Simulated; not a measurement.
A nudged elastic band was laid between two geometries of CH4Cl2FIn (9 atoms, charge 0, multiplicity 1).

Computed with RKS CAM-B3LYP-D4/def2-SVP.

```json
{
 "movable images": "5",
 "climbing image": "yes",
 "spring": "5.0 eV/Å²",
 "optimiser": "quadratic models (default)",
 "start path": "through a guess of the saddle point",
 "force threshold": "0.05 eV/Å",
 "iteration limit": "60",
 "end points": "relaxed"
}
```

Image 0:

```xyz
9
Properties=species:S:1:pos:R:3
In 0.150 -0.168 0.592
C 0.112 0.506 2.610
H -0.885 0.328 3.031
H 0.867 -0.045 3.185
H 0.343 1.579 2.638
Cl 1.880 -0.023 -0.974
Cl -1.908 -0.716 -0.559
F -0.121 -2.526 0.690
H -0.909 -2.401 0.158
```

Image 6:

```xyz
9
Properties=species:S:1:pos:R:3
In -0.124 -0.769 -0.259
C 0.010 -0.105 2.540
H -0.993 0.268 2.290
H 0.169 0.023 3.620
H 0.787 0.480 2.022
Cl 1.744 0.413 -0.946
Cl -2.284 -0.005 -0.584
F 0.119 -2.591 0.369
H 0.100 -1.181 2.319
```

Question: Which bonds break or form, and what moves?

Answer: Bonds broken: In1–C2, F8–H9. Bonds formed: C2–H9. CH4Cl2FIn becomes CH4 + Cl2FIn.

Question: Give the energies along the band, and the barrier.

Answer: The run converged. The highest image is number 3 of 0 to 6, 105.0 kJ/mol above the first end and 119.6 kJ/mol above the last; the last end lies 14.5 kJ/mol below the first. The profile has 2 maxima (images 3, 5) with wells between them (image 4): this band takes more than one step, which may be the mechanism or a detour left from its start path. Neighbouring images differ by up to 1.2 eV, so the band resolves the path poorly. A vibrational analysis at the climbing image gives one clearly imaginary mode, 1221i cm⁻¹: a first-order saddle point. The orbitals stay closed-shell, which can raise the energy where a bond breaks towards radicals; this wasn't checked here.

```tsv
image	path coordinate (Å)	energy (kJ/mol)	In1–C2 (Å)	F8–H9 (Å)	C2–H9 (Å)
0	0.00	0.0	2.13	0.96	3.94
1	1.68	6.9	2.12	0.94	3.67
2	3.36	31.1	2.14	0.93	3.10
3	5.03	105.0	2.34	1.19	1.40
4	6.58	-14.3	2.90	2.49	1.10
5	8.13	-11.9	2.99	2.32	1.10
6	9.68	-14.5	2.88	2.41	1.10
```

Question: What is the geometry of the highest image?

Answer: 
```xyz
9
Properties=species:S:1:pos:R:3:forces:R:3
In -0.022 -0.433 0.037 0.00 -0.02 0.02
C -0.009 -0.013 2.334 -0.04 -0.01 0.01
H -0.171 -0.580 3.270 0.02 0.00 0.00
H 0.999 0.417 2.418 0.00 0.00 0.01
H -0.774 0.776 2.345 0.01 0.01 -0.01
Cl 2.087 -0.443 -0.932 -0.01 -0.01 0.00
Cl -1.895 0.354 -1.087 0.00 0.00 0.01
F -0.435 -2.232 1.125 0.03 0.02 -0.02
H -0.253 -1.313 1.862 -0.03 0.02 -0.02
```

The run took 3 min on 4 threads of Arm Neoverse V2 (shared host), peak memory 0.34 GiB.
